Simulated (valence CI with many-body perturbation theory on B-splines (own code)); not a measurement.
Results of a calculation; reference values are marked as such.
## Hyperfine factors and g values of Mt XXVII

Method: relativistic CI+MBPT: five valence electrons over a frozen Dirac-Fock core [Xe] 4f14 5d10, radial functions for each j: 7 s, 7 p, 7 d, 7 f, 4 g, 2 h, with the one-electron correlation potential Σ1, the two-electron term Σ2, the three-electron term Σ3, Breit, model QED; selected CI, second order for the rest, scaled by the run's own slope (own B-spline code, finite nucleus).

The last digits are not significant, and no measured levels were compared; by estimate large intervals hold to a few tenths of a per cent, small ones and those within an open d or f shell to about a per cent. Among the levels kept, up to 970 cm⁻¹ of a level comes from second order outside the variational space, and about a tenth of that is noise between levels of different J, which matters for small intervals. The start configuration was taken from a lighter ion of the sequence.

A/g_I is the dipole constant over the nuclear g factor μ/I (μ in nuclear magnetons, uniformly magnetised nucleus), B/Q the quadrupole constant per barn. Both hold the static response of the core; the bare values leave it out. Large factors of s and p1/2 electrons are usually good to 5 to 10 %; those of open d and f shells near neutrality can be off by tens of per cent, and small factors of p3/2, d and f electrons come from cancelling terms and can be off by a factor of two or in sign, in half-filled shells by more. B is blank for J = 1/2, where it vanishes, and for nearly pure S terms. Energies count from the lowest level.

Levels are named by their leading jj configuration (3d3/2^4 stands for four electrons in 3d with j = 3/2), which in mixed levels can hold well under half, so a name can repeat and another be missing. Letters in brackets count levels of one name in rising energy.

```csv
Level,E (cm⁻¹),g,A/g_I (MHz),A/g_I bare,B/Q (MHz/b),B/Q bare
(5f5/2^3 6s^2) J=9/2,0.0,0.805,3870,4050,883,749
(5f5/2^4 6s) J=7/2,13676,0.571,-156000,-149000,-3880,-2900
(5f5/2^3 6s^2) J=3/2,23842,0.785,3670,3770,-445,-390
(5f5/2^4 6s) J=9/2,26365,0.919,128000,122000,-4280,-3250
(5f5/2^4 6s) J=3/2,37718,0.579,-266000,-253000,3050,2380
(5f5/2^3 6s^2) J=5/2,37770,0.786,4080,4060,281,255
(5f5/2^4 6s) J=5/2,42073,1.168,267000,255000,3870,3000
(5f5/2^2 5f7/2 6s^2) J=11/2 [a],47748,0.978,3110,3570,2280,1620
(5f5/2^3 5f7/2 6s) J=11/2 [a],59231,1.040,80900,77400,-2490,-2010
(5f5/2^2 5f7/2 6s^2) J=9/2 [a],61746,1.003,3060,3760,-2160,-1710
(5f5/2^3 5f7/2 6s) J=9/2 [a],62625,0.936,-30700,-28600,-3300,-2550
(5f5/2^3 5f7/2 6s) J=1/2 [a],67807,-0.420,-474000,-453000,,
(5f5/2^2 5f7/2 6s^2) J=5/2 [a],69142,0.974,3240,3550,-4290,-3290
(5f5/2^2 5f7/2 6s^2) J=13/2,69301,1.020,2980,3680,6550,4750
(5f5/2^2 5f7/2 6s^2) J=3/2 [a],69757,1.302,1790,3040,-2180,-1810
(5f5/2^3 5f7/2 6s) J=7/2 [a],70980,0.956,-64700,-60500,-4550,-3410
(5f5/2^2 5f7/2 6s^2) J=7/2 [a],71783,0.995,3100,3740,-4840,-3690
(5f5/2^5) J=5/2,71795,0.707,6370,4800,-5630,-4250
(5f5/2^3 5f7/2 6s) J=3/2 [a],73290,0.739,7270,6560,-2990,-2140
(5f5/2^3 5f7/2 6s) J=13/2 [a],74352,1.059,46100,44700,647,214
(5f5/2^3 5f7/2 6s) J=5/2 [a],76212,0.902,-31800,-29600,-3620,-2570
(5f5/2^4 6s) J=1/2,79458,2.606,1300000,1240000,,
(5f5/2^2 5f7/2 6s^2) J=7/2 [b],80286,1.070,2710,3220,2090,1400
(5f5/2^3 5f7/2 6s) J=9/2 [b],80671,1.010,92600,88600,-4540,-3360
(5f5/2^3 5f7/2 6s) J=15/2 [a],81040,1.061,44800,43600,4030,2620
(5f5/2^3 5f7/2 6s) J=7/2 [b],81153,1.280,172000,165000,5480,3970
(5f5/2^2 5f7/2 6s^2) J=15/2,81744,1.039,2880,3710,11400,8220
(5f5/2^3 5f7/2 6s) J=5/2 [b],83257,1.499,174000,168000,-74.5,-387
(5f5/2^3 5f7/2 6s) J=11/2 [b],84167,0.900,-57200,-54000,-308,-326
(5f5/2^3 5f7/2 6s) J=17/2,87593,1.098,86900,83700,5680,3750
(5f5/2^2 5f7/2 6s^2) J=5/2 [b],88808,1.112,2630,3570,4250,3280
(5f5/2^2 5f7/2 6s^2) J=1/2,89065,0.240,6410,7010,,
(5f5/2^2 5f7/2 6s^2) J=3/2 [b],89162,1.064,2910,3840,1420,1220
(5f5/2^3 5f7/2 6s) J=13/2 [b],90794,0.931,-35400,-33100,2240,1540
(5f5/2^2 5f7/2 6s^2) J=11/2 [b],90988,1.049,2800,3480,4550,3070
(5f5/2^3 5f7/2 6s) J=7/2 [c],91933,0.967,103000,98500,-4620,-3300
(5f5/2^3 5f7/2 6s) J=3/2 [b],92908,0.589,134000,127000,1910,1390
(5f5/2^3 5f7/2 6s) J=15/2 [b],93298,0.954,-31900,-29600,5870,4100
(5f5/2^3 5f7/2 6s) J=5/2 [c],96187,0.912,88800,84600,-3200,-2350
(5f5/2^2 5f7/2 6s^2) J=9/2 [b],97382,1.098,2610,3380,4490,3110
```

Timing: the run behind this took 25 min (wall time) on one thread of Intel Xeon at 2.3 GHz. The host was shared with other jobs.
